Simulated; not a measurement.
Species: Am VI. Configuration: [Rn] 5f4.

Method: Dirac Kohn-Sham, PBE, spin-unpolarised, spherical densities, finite nucleus; open shells fill j = l - 1/2 first; Fermi nuclear charge, rms radius 5.9048 fm; computed with a radial shooting solver on a logarithmic mesh with Libxc functionals.

Energy parts (eV):
part                       energy
total                  -829713.14
kinetic                1032849.60
electron-nucleus      -2151362.62
Hartree                 302565.77
exchange-correlation    -13765.88

Orbitals (lengths in bohr, moments of r in powers of bohr; <r^-3> diverges for s and p1/2):
orbital  occ.  eigenvalue (eV)  <r^-3>
1s1/2       2        -125139.3       -
2s1/2       2        -23711.36       -
2p1/2       2        -22920.56       -
2p3/2       4        -18426.65   39730
3s1/2       2        -6094.108       -
3p1/2       2        -5727.239       -
3p3/2       4        -4683.107    9995
3d3/2       4        -4097.751    1784
3d5/2       6        -3889.750    1347
4s1/2       2        -1627.609       -
4p1/2       2        -1459.322       -
4p3/2       4        -1182.621    2685
4d3/2       4        -913.8089   453.1
4d5/2       6        -863.4419   332.4
4f5/2       6        -509.7346   83.77
4f7/2       8        -496.2413   78.06
5s1/2       2        -413.7178       -
5p1/2       2        -346.4461       -
5p3/2       4        -278.0647   662.0
5d3/2       4        -178.7058   94.55
5d5/2       6        -168.3798   68.44
6s1/2       2        -107.0255       -
6p1/2       2         -85.9417       -
6p3/2       4         -72.8271   124.9
5f5/2       4         -61.2901   9.598
5f7/2       0         -59.8098   8.809

The highest occupied level is 5f5/2 at -61.290 eV. Summed over all electrons, <r^2> = 42.98 bohr^2, which gives a Langevin (diamagnetic) susceptibility term of -34 x 10^-6 cm^3/mol. The electron density at the nucleus is 7.883e+06 e/bohr^3. The density falls to 0.001 e/bohr^3 at r = 3.20 bohr.

Timing: the calculation behind this took 0.25 s (wall time) on one thread (processor not recorded).
